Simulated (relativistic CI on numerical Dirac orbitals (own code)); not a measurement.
Calculated at this level of theory: Dirac-Coulomb-Breit CI, orbitals from a KLI potential per configuration, model QED (radiative potential, 1s self-energy scaled to tabulated hydrogen-like ionisation energies), unscaled Slater integrals (own radial code, finite nucleus).

Configurations in the expansion (outside the closed core 1s2): 2s2 2p6, 2s2 2p5 3s, 2s2 2p5 3p, 2s2 2p5 3d, 2s 2p6 3s, 2s 2p6 3p, 2s 2p6 3d, 2s2 2p5 4s, 2s2 2p5 4p, 2s2 2p5 4d, 2s2 2p5 4f, 2s2 2p4 3s2, 2s2 2p4 3s 3p, 2s2 2p5 5s, 2s2 2p4 3s 3d, 2s2 2p5 5p, 2s2 2p4 3p2, 2s2 2p5 5d, 2s2 2p5 5f, 2s2 2p5 5g, 2s 2p6 4s, 2s2 2p4 3p 3d, 2s 2p6 4p, 2s 2p5 3s2, 2s 2p6 4d, 2s2 2p4 3d2, 2s 2p6 4f, 2s 2p5 3s 3p, 2s 2p5 3s 3d, 2s 2p5 3p2, 2s 2p6 5s, 2s 2p5 3p 3d, 2s 2p6 5p, 2s 2p6 5d, 2s 2p6 5f, 2s 2p6 5g. Levels of other configurations are missing.

At this charge energies of transitions that change n are usually good to better than 1 %, and those within a shell (Δn = 0) to a few per cent.

Outline of the computed level scheme of Pa LXXXII. Lowest level of each configuration: 2s2 2p6 1S_0 at 0.0 eV; 2s2 2p5 3s 3P°_2 at 12585.6 eV; 2s2 2p5 3p 3P_1 at 12796.5 eV; 2s2 2p5 3d 3P°_0 at 14037.8 eV; 2s 2p6 3s 3S_1 at 16968.9 eV; 2s 2p6 3p 3P°_1 at 17182.5 eV; 2s2 2p5 4s 3P°_2 at 18119.6 eV; 2s2 2p5 4p 3D_2 at 18206.8 eV; 2s 2p6 3d 3D_1 at 18434.2 eV.

Some strong electric-dipole decays among the lowest 45 levels: 2s2 2p5 3d 1P°_1 → 2s2 2p6 1S_0 (6.7e+15 s⁻¹); 2s2 2p5 3d 3D°_1 → 2s2 2p6 1S_0 (4.2e+15 s⁻¹); 2s 2p6 3p 3P°_1 → 2s2 2p6 1S_0 (1.2e+15 s⁻¹); 2s 2p6 3p 1P°_1 → 2s2 2p6 1S_0 (9.7e+14 s⁻¹); 2s2 2p5 3s 1P°_1 → 2s2 2p6 1S_0 (4.5e+14 s⁻¹); 2s2 2p5 3d 3P°_1 → 2s2 2p6 1S_0 (3.8e+14 s⁻¹); 2s 2p6 3p 3P°_0 → 2s2 2p5 3p 3P_1 (1.7e+14 s⁻¹); 2s 2p6 3s 1S_0 → 2s2 2p5 3s 1P°_1 (1.7e+14 s⁻¹).

LS names give the leading component of a level, which can be under half, so a name can repeat, a term be missing and a line seem to break the LS rules.

Run time: the run behind this took 2.2 s of wall time on one thread (processor not recorded).
